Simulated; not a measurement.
BeF$_{2}$, triplet, at a GFN2-xTB geometry (such geometries of metal compounds can be far from the true shape) (a higher spin typed on purpose: for a closed-shell molecule this is an excited state). Base run: CAM-B3LYP/6-31G.

Geometry (Å):
```xyz
3

Be    -0.3393     0.4116    -0.7855
F      1.0358    -0.1088    -0.2494
F     -0.8850    -0.0741     0.5985
```
Charge 0, spin multiplicity 3.
Orbitals are unrestricted.
All else is at the program's defaults.
Base energy -214.25861 Eh.

Variants of this job, named by their change:

```json
[
 {"change": "base", "ΔE vs base (eV)": "0.00", "<S^2>": "2.004"},
 {"change": "reference = restricted open-shell", "ΔE vs base (eV)": "0.06", "<S^2>": "2.000"},
 {"change": "charge = -1; multiplicity = 2", "ΔE vs base (eV)": "-4.46", "<S^2>": "0.751"},
 {"change": "charge = 0; multiplicity = 1", "ΔE vs base (eV)": "-2.79", "<S^2>": "0.000"},
 {"change": "charge = 0; multiplicity = 5; reference = restricted open-shell", "ΔE vs base (eV)": "[?]", "<S^2>": "[?]"},
 {"change": "charge = 1; multiplicity = 4", "ΔE vs base (eV)": "[?]", "<S^2>": "[?]"},
 {"change": "charge = 1; multiplicity = 2", "ΔE vs base (eV)": "[?]", "<S^2>": "[?]"},
 {"change": "charge = 2; multiplicity = 3", "ΔE vs base (eV)": "30.75", "<S^2>": "2.004"},
 {"change": "charge = 0; multiplicity = 7", "ΔE vs base (eV)": "25.58", "<S^2>": "12.006"},
 {"change": "charge = 0; multiplicity = 5", "ΔE vs base (eV)": "9.95", "<S^2>": "6.002"},
 {"change": "charge = -1; multiplicity = 2; reference = restricted open-shell", "ΔE vs base (eV)": "-4.45", "<S^2>": "0.750"}
]
```

Complete the blanks.


- charge = 0; multiplicity = 5; reference = restricted open-shell, ΔE vs base (eV): 9.98
- charge = 0; multiplicity = 5; reference = restricted open-shell, <S^2>: 6.000
- charge = 1; multiplicity = 4, ΔE vs base (eV): 15.14
- charge = 1; multiplicity = 4, <S^2>: 3.752
- charge = 1; multiplicity = 2, ΔE vs base (eV): 8.59
- charge = 1; multiplicity = 2, <S^2>: 0.757

All states are at the same geometry, so the differences are vertical. Another spin state of an ion may lie lower. Anions depend strongly on diffuse functions, and one that lies above the neutral species isn't bound at this level. A row whose <S^2> is well above S(S+1) is a mixture of spin states.
